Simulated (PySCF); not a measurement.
Sb(Me)2(TeH) (C₂H₇SbTe), SMILES [CH3][Sb]([CH3])[TeH].

Geometry: PBE0-D3(BJ)/def2-SVP. The structure was generated by enumeration; whether it is a known compound was not checked. The def2 effective core potentials stand for the cores of Sb, Te; spin–orbit coupling is left out.

Calculation: TDDFT-PBE/def2-SVPD in PySCF.

Vertical excitations. The molecule is in vacuum. State labels are in the subgroup Cs.

Computed excitation energies, oscillator strengths and character:
| state | symmetry | energy (eV) | λ (nm) | f | main pairs |
|---|---|---|---|---|---|
| S1 | A" | 3.29 | 377 | 0.001 | HOMO→LUMO 100 % |
| S2 | A' | 4.30 | 288 | 0.054 | HOMO−1→LUMO 66 %, HOMO→LUMO+2 29 % |
| S3 | A" | 4.34 | 286 | 0.019 | HOMO→LUMO+1 99 % |
| S4 | A' | 4.54 | 273 | 0.085 | HOMO→LUMO+2 66 %, HOMO−1→LUMO 21 %, HOMO−2→LUMO 10 % |
| S5 | A' | 4.95 | 250 | 0.023 | HOMO−1→LUMO+1 96 % |
| S6 | A" | 5.04 | 246 | 0.003 | HOMO→LUMO+3 97 % |
| S7 | A" | 5.42 | 229 | 0.069 | HOMO−1→LUMO+2 91 % |
| S8 | A" | 5.51 | 225 | 0.028 | HOMO→LUMO+4 92 % |
| S9 | A" | 5.59 | 222 | 0.001 | HOMO−3→LUMO 97 % |
| S10 | A" | 5.73 | 216 | 0.011 | HOMO→LUMO+5 98 % |
| T1 | A" | 2.96 | 418 | 0 | HOMO→LUMO 100 % |
| T2 | A' | 3.44 | 360 | 0 | HOMO−1→LUMO 98 % |
| T3 | A" | 3.93 | 316 | 0 | HOMO→LUMO+1 99 % |
| T4 | A' | 4.23 | 293 | 0 | HOMO→LUMO+2 99 % |
Triplets are in the Tamm–Dancoff approximation, which puts them higher than full response would, so one can lie above its singlet here.
